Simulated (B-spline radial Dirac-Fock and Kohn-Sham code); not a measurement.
**Mt⁸⁷⁺: scattering cross sections and density moments**

System: meitnerium as Mt⁸⁷⁺ in the configuration 1s2 2s2 2p6 3s2 3p6 3d4 (predicted ground configuration).

Input file task.json (cfg lists n, l and occupation; rrms is the nuclear radius in fm):

```json
{"items": [{
  "Z": 109,
  "q": 87,
  "cfg": [[1, 0, 2], [2, 0, 2], [2, 1, 6], [3, 0, 2], [3, 1, 6], [3, 2, 4]],
  "A": 277,
  "rrms": 6.0196,
  "do": ["scatter"],
  "s": [0.0, 0.05, 0.1, 0.15, 0.2, 0.25, 0.3, 0.35, 0.4, 0.45, 0.5, 0.6, 0.7, 0.8, 0.9, 1.0, 1.1, 1.2, 1.4, 1.6, 1.8, 2.0, 2.5, 3.0, 3.5, 4.0, 5.0, 6.0],
  "pz": [0, 0.1, 0.14, 0.18, 0.25, 0.33, 0.45, 0.61, 0.82, 1.1, 1.5, 2.0, 2.7, 3.7, 5.0, 6.7, 9.1, 12.0, 17.0, 22.0, 30.0],
  "hv_scatter": [2000, 5000, 8047.8, 20000, 50000, 200000, 500000, 1000000]
}]}
```

Launch: `python xray_run.py task.json out`

These are calculated numbers from a radial finite-basis atomic code; the model is configuration-average Dirac-Fock orbitals.

```
Sum of ⟨r⟩                          : 1.669 bohr
Sum of ⟨r²⟩                         : 0.1861 bohr²
Sum of ⟨1/r⟩                        : 806.13 per bohr
Langevin diamagnetic susceptibility : -0.147 × 10⁻⁶ cm³/mol
Lamb shielding (α²/3)Σ⟨1/r⟩         : 14310 ppm
```

Coherent scattering is the Thomson cross section weighted by f₀², without anomalous dispersion; incoherent scattering is Klein-Nishina weighted by S. The Lamb formula is the non-relativistic shielding expression. Electron correlation is left out. A dash stands where the photon energy is too low for the impulse approximation behind that column.

```csv
hν (keV),coherent (b),incoherent (b),incoherent per electron (b)
2,321.5,–,–
5,318.7,–,–
8.0478,313.7,–,–
20,276.3,–,–
50,156.3,–,–
200,25.42,6.272,0.285
500,5.569,5.564,0.253
1000,1.597,4.376,0.199
```

Incoherent scattering overtakes coherent scattering between 500 and 1000 keV.
